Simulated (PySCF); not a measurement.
Isomers of C4H12N2OSi.

All values: PBE0/pcSseg-1 (PySCF) at GFN2-xTB geometries, gas phase, one conformer each.

Task: Rank by the lowest Hirshfeld charge on any atom, highest value first.
A. `[CH3:1][CH2:2][CH2:3][Si@H:4]([NH2:5])[NH:6][CH:7]=[O:8]` with C1–C2–C3–Si4 180°, C2–C3–Si4–N5 50°, C3–Si4–N5–H 59° and -166°, C3–Si4–N6–C7 175°, Si4–N6–C7–O8 -1°
B. `[CH3:1][C@H:2]([NH2:3])[CH2:4]/[CH:5]=[N:6]\[SiH2:7][OH:8]` with C1–C2–N3–H -54° and 65°, C1–C2–C4–C5 67°, C2–C4–C5–N6 98°, C5–N6–Si7–O8 -32°, N6–Si7–O8–H -14°
C. `[CH3:1][CH:2]([CH3:3])[NH:4][SiH2:5][NH:6][CH:7]=[O:8]` with C1–C2–N4–Si5 -84°, C2–N4–Si5–N6 -175°, N4–Si5–N6–C7 175°, Si5–N6–C7–O8 2°
D. `[CH2:1]=[N:2][NH:3][Si@@H:4]([CH3:5])[O:6][CH2:7][CH3:8]` with C1–N2–N3–Si4 174°, N2–N3–Si4–C5 54°, N3–Si4–O6–C7 -177°, Si4–O6–C7–C8 162°
E. `[CH3:1][CH2:2][NH:3][C:4](=[O:5])[SiH2:6][NH:7][CH3:8]` with C1–C2–N3–C4 112°, C2–N3–C4–O5 4°, N3–C4–Si6–N7 35°, C4–Si6–N7–C8 56°

Result: D (-0.222 e), C (-0.270 e), E (-0.295 e), A (-0.316 e), B (-0.340 e).

Task: Rank by HOMO–LUMO gap, lowest first.
A. `[CH3:1][CH2:2][CH2:3][Si@H:4]([NH2:5])[NH:6][CH:7]=[O:8]` with C1–C2–C3–Si4 180°, C2–C3–Si4–N5 50°, C3–Si4–N5–H 59° and -166°, C3–Si4–N6–C7 175°, Si4–N6–C7–O8 -1°
B. `[CH3:1][CH2:2][NH:3][C:4](=[O:5])[SiH2:6][NH:7][CH3:8]` with C1–C2–N3–C4 112°, C2–N3–C4–O5 4°, N3–C4–Si6–N7 35°, C4–Si6–N7–C8 56°
C. `[NH2:1][SiH:2]([NH2:3])[O:4][CH:5]1[CH2:6][CH2:7][CH2:8]1` with H–N1–Si2–N3 -168° and 56°, N1–Si2–N3–H -55° and 170°, N1–Si2–O4–C5 -51°, Si2–O4–C5–C6 88°, O4–C5–C6–C7 130°, C5–C6–C7–C8 -13°, C6–C7–C8–C5 13°, O4–C5–C8–C7 -131°
D. `[CH3:1][CH2:2][C:3](=[O:4])[Si@H:5]([NH2:6])[NH:7][CH3:8]` with C1–C2–C3–O4 -132°, C2–C3–Si5–N6 -77°, C3–Si5–N6–H 72° and -68°, C3–Si5–N7–C8 -174°
E. `[NH2:1][Si@@H:2]1[CH2:3][NH:4][CH2:5][CH2:6][CH2:7][O:8]1` with H–N1–Si2–C3 159° and -67°, N1–Si2–C3–N4 -67°, Si2–C3–N4–C5 -73°, C3–N4–C5–C6 75°, N4–C5–C6–C7 -74°
F. `[CH3:1][CH:2]([CH3:3])[Si@H:4]([NH2:5])[C:6]([NH2:7])=[O:8]` with C1–C2–Si4–N5 -178°, C2–Si4–N5–H -176° and 51°, C2–Si4–C6–N7 89°, Si4–C6–N7–H -177° and 1°

Result: D (5.36 eV), B (6.56 eV), F (6.69 eV), E (7.02 eV), A (7.78 eV), C (8.40 eV).

Task: Rank by LUMO energy, highest first.
A. `[CH2:1]=[N:2][NH:3][Si@@H:4]([CH3:5])[O:6][CH2:7][CH3:8]` with C1–N2–N3–Si4 174°, N2–N3–Si4–C5 54°, N3–Si4–O6–C7 -177°, Si4–O6–C7–C8 162°
B. `[CH3:1][C@H:2]([NH2:3])[CH2:4]/[CH:5]=[N:6]\[SiH2:7][OH:8]` with C1–C2–N3–H -54° and 65°, C1–C2–C4–C5 67°, C2–C4–C5–N6 98°, C5–N6–Si7–O8 -32°, N6–Si7–O8–H -14°
C. `[NH2:1][SiH:2]([NH2:3])[O:4][CH:5]1[CH2:6][CH2:7][CH2:8]1` with H–N1–Si2–N3 -168° and 56°, N1–Si2–N3–H -55° and 170°, N1–Si2–O4–C5 -51°, Si2–O4–C5–C6 88°, O4–C5–C6–C7 130°, C5–C6–C7–C8 -13°, C6–C7–C8–C5 13°, O4–C5–C8–C7 -131°
D. `[CH3:1][CH:2]([CH3:3])[Si@H:4]([NH2:5])[C:6]([NH2:7])=[O:8]` with C1–C2–Si4–N5 -178°, C2–Si4–N5–H -176° and 51°, C2–Si4–C6–N7 89°, Si4–C6–N7–H -177° and 1°
E. `[CH2:1]=[CH:2][Si@:3]([NH2:4])([NH:5][CH3:6])[O:7][CH3:8]` with C1–C2–Si3–N4 -73°, C2–Si3–N4–H 82° and -54°, C2–Si3–N5–C6 67°, C2–Si3–O7–C8 52°
F. `[CH3:1][CH2:2][C:3](=[O:4])[Si@H:5]([NH2:6])[NH:7][CH3:8]` with C1–C2–C3–O4 -132°, C2–C3–Si5–N6 -77°, C3–Si5–N6–H 72° and -68°, C3–Si5–N7–C8 -174°

Result: C (1.14 eV), A (0.37 eV), D (0.05 eV), E (-0.17 eV), B (-0.75 eV), F (-0.94 eV).

All values together:

```csv
SMILES,μ (D),HOMO (eV),LUMO (eV),lowest IAO charge (e),highest IAO charge (e),lowest Hirshfeld charge (e),highest Hirshfeld charge (e)
CCC[Si@H](N)NC=O,2.89,-7.35,0.43,-0.849 (N),+1.140 (Si),-0.316 (N),+0.425 (Si)
N[SiH](N)[C@@H]1CCCO1,1.24,-6.98,1.25,-0.856 (N),+1.167 (Si),-0.324 (N),+0.403 (Si)
C[C@H](N)C/C=N\[SiH2]O,4.84,-6.64,-0.75,-0.831 (O),+1.090 (Si),-0.340 (O),+0.404 (Si)
N[SiH](N)OC1CCC1,1.46,-7.26,1.14,-0.866 (N),+1.323 (Si),-0.326 (N),+0.446 (Si)
C[C@H](N)C/C=N/[SiH2]O,2.27,-6.67,-0.66,-0.796 (O),+1.121 (Si),-0.315 (O),+0.412 (Si)
CC(C)[Si@H](N)C(N)=O,4.28,-6.64,0.05,-0.847 (N),+0.964 (Si),-0.310 (N),+0.388 (Si)
CC(C)N[SiH2]NC=O,4.33,-6.91,0.56,-0.688 (N),+1.013 (Si),-0.270 (O),+0.396 (Si)
C=C[Si@](N)(NC)OC,0.91,-6.57,-0.17,-0.860 (N),+1.421 (Si),-0.332 (N),+0.471 (Si)
CCC(=O)[Si@H](N)NC,2.09,-6.29,-0.94,-0.846 (N),+1.062 (Si),-0.315 (N),+0.392 (Si)
CCNC(=O)[SiH2]NC,4.24,-6.64,-0.08,-0.681 (N),+0.834 (Si),-0.295 (O),+0.363 (Si)
C=NN[Si@@H](C)OCC,1.84,-6.43,0.37,-0.758 (C),+1.277 (Si),-0.222 (C/O),+0.449 (Si)
N[Si@@H]1CNCCCO1,0.59,-5.78,1.24,-0.854 (N),+1.210 (Si),-0.321 (N),+0.424 (Si)
```

Conformers: `[CH3:1][CH2:2][CH2:3][Si@H:4]([NH2:5])[NH:6][CH:7]=[O:8]` with C1–C2–C3–Si4 180°, C2–C3–Si4–N5 50°, C3–Si4–N5–H 59° and -166°, C3–Si4–N6–C7 175°, Si4–N6–C7–O8 -1°; `[NH2:1][SiH:2]([NH2:3])[C@@H:4]1[CH2:5][CH2:6][CH2:7][O:8]1` with H–N1–Si2–N3 -158° and 67°, N1–Si2–N3–H 173° and -50°, N1–Si2–C4–C5 180°, Si2–C4–C5–C6 -149°, C4–C5–C6–C7 11°, C5–C6–C7–O8 13°, C6–C7–O8–C4 -34°; `[CH3:1][C@H:2]([NH2:3])[CH2:4]/[CH:5]=[N:6]\[SiH2:7][OH:8]` with C1–C2–N3–H -54° and 65°, C1–C2–C4–C5 67°, C2–C4–C5–N6 98°, C5–N6–Si7–O8 -32°, N6–Si7–O8–H -14°; `[NH2:1][SiH:2]([NH2:3])[O:4][CH:5]1[CH2:6][CH2:7][CH2:8]1` with H–N1–Si2–N3 -168° and 56°, N1–Si2–N3–H -55° and 170°, N1–Si2–O4–C5 -51°, Si2–O4–C5–C6 88°, O4–C5–C6–C7 130°, C5–C6–C7–C8 -13°, C6–C7–C8–C5 13°, O4–C5–C8–C7 -131°; `[CH3:1][C@H:2]([NH2:3])[CH2:4]/[CH:5]=[N:6]/[SiH2:7][OH:8]` with C1–C2–N3–H -62° and 178°, C1–C2–C4–C5 -63°, C2–C4–C5–N6 126°, C5–N6–Si7–O8 136°, N6–Si7–O8–H 39°; `[CH3:1][CH:2]([CH3:3])[Si@H:4]([NH2:5])[C:6]([NH2:7])=[O:8]` with C1–C2–Si4–N5 -178°, C2–Si4–N5–H -176° and 51°, C2–Si4–C6–N7 89°, Si4–C6–N7–H -177° and 1°; `[CH3:1][CH:2]([CH3:3])[NH:4][SiH2:5][NH:6][CH:7]=[O:8]` with C1–C2–N4–Si5 -84°, C2–N4–Si5–N6 -175°, N4–Si5–N6–C7 175°, Si5–N6–C7–O8 2°; `[CH2:1]=[CH:2][Si@:3]([NH2:4])([NH:5][CH3:6])[O:7][CH3:8]` with C1–C2–Si3–N4 -73°, C2–Si3–N4–H 82° and -54°, C2–Si3–N5–C6 67°, C2–Si3–O7–C8 52°; `[CH3:1][CH2:2][C:3](=[O:4])[Si@H:5]([NH2:6])[NH:7][CH3:8]` with C1–C2–C3–O4 -132°, C2–C3–Si5–N6 -77°, C3–Si5–N6–H 72° and -68°, C3–Si5–N7–C8 -174°; `[CH3:1][CH2:2][NH:3][C:4](=[O:5])[SiH2:6][NH:7][CH3:8]` with C1–C2–N3–C4 112°, C2–N3–C4–O5 4°, N3–C4–Si6–N7 35°, C4–Si6–N7–C8 56°; `[CH2:1]=[N:2][NH:3][Si@@H:4]([CH3:5])[O:6][CH2:7][CH3:8]` with C1–N2–N3–Si4 174°, N2–N3–Si4–C5 54°, N3–Si4–O6–C7 -177°, Si4–O6–C7–C8 162°; `[NH2:1][Si@@H:2]1[CH2:3][NH:4][CH2:5][CH2:6][CH2:7][O:8]1` with H–N1–Si2–C3 159° and -67°, N1–Si2–C3–N4 -67°, Si2–C3–N4–C5 -73°, C3–N4–C5–C6 75°, N4–C5–C6–C7 -74°.

Run times: 12 timed runs behind this (PBE0/pcSseg-1 NMR shielding; inputs of 20 atoms) took 19 to 97 s of wall time each (median 32 s), on one thread of various AMD EPYC, Arm Neoverse and Intel Xeon processors. The hosts were shared with other jobs.
